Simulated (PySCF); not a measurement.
**Checking a proposed structure**

A compound C$_{4}$H$_{5}$FO$_{3}$Si gives the data below (simulated from a calculation) and was assigned the structure `O=C1OCOC=C1[SiH2]F`.

13C{1H} NMR (computed): δ 182.0 (C), 164.2 (CH), 131.0 (CH), 94.9 (CH).

1H NMR (400 MHz, computed): δ 8.21 (s, 1H), 7.57 (m, 1H), 6.29 (m, 1H), 5.42 (m, 1H), 5.19 (m, 1H).

PySCF 2.14.0 with density-fitted response routines calculation with geometry: GFN2-xTB and shielding tensors at PBE0/pcSseg-1 (GIAO); no relativistic terms, in vacuum, single conformer.

Scale: TMS for 1H (31.72 ppm) and 13C (186.93 ppm) (reference shieldings calculated alike).

**Question.** Compare with the shifts computed for the proposed structure, pairing carbons in order of shift.

**Answer.** Numbering as in the mapped SMILES `[O:1]=[C:2]1[O:3][CH2:4][O:5][CH:6]=[C:7]1[SiH2:8][F:9]`; H(Xn) means a hydrogen on atom n.

```
atom  computed for proposal  given list  difference
  C6                  172.5       182.0        -9.5
  C2                  166.1       164.2        +1.9
  C7                  107.8       131.0       -23.2
  C4                   93.4        94.9        -1.5
```

The rms difference is 12.5 ppm and the largest -23.2 ppm at C7 (β carbon of an enol-ether or enamine type C=C). The carbon types in order of shift don't match either: CH, C, C, CH2 for the proposal against C, CH, CH, CH in the data. The proposal doesn't fit.

**Question.** Which isomer fits?

**Answer.** SMILES O=CO[C@@H]1C=C(F)[SiH2]O1.

1. Carbon types of the structure: 1 × C, 3 × CH, leaving 2 H on heteroatoms.
2. δC 182.0: fully substituted alkene carbon.
3. δC 164.2: ester carbonyl carbon; lone-pair donation from the attached heteroatom keeps it upfield of a ketone carbonyl.
4. δC 131.0: alkene CH; the olefinic region.
5. δC 94.9: sp3 carbon bearing two oxygens; 2 electronegative neighbours deshield it.

Other isomers checked: O=C1OCC=C1O[SiH2]F (rms 13.9 ppm).

This is the structure that produced the data.

Splittings by 19F in the carbon and heteronuclear signals aren't shown, as no couplings were computed. Shifts are as computed. Against solution values, carbons near 30 ppm lie about +3 ppm off and those near 130 ppm about +5 ppm. Of 1309 compounds with measured shifts, 239 miss one by over three times the rms of a fit or turn the order of signals round; such compounds aren't used in these exercises. Multiplicities follow the n + 1 count of equivalent neighbours, as no J values were calculated; m marks all less simple cases, F and P coupling included.

Cost: 3 timed runs behind this (PBE0/pcSseg-1 NMR shielding; inputs of 14 atoms) took 32 to 53 s of wall time each, on one thread of Arm Neoverse N1 or Arm Neoverse V1. The hosts were shared with other jobs.
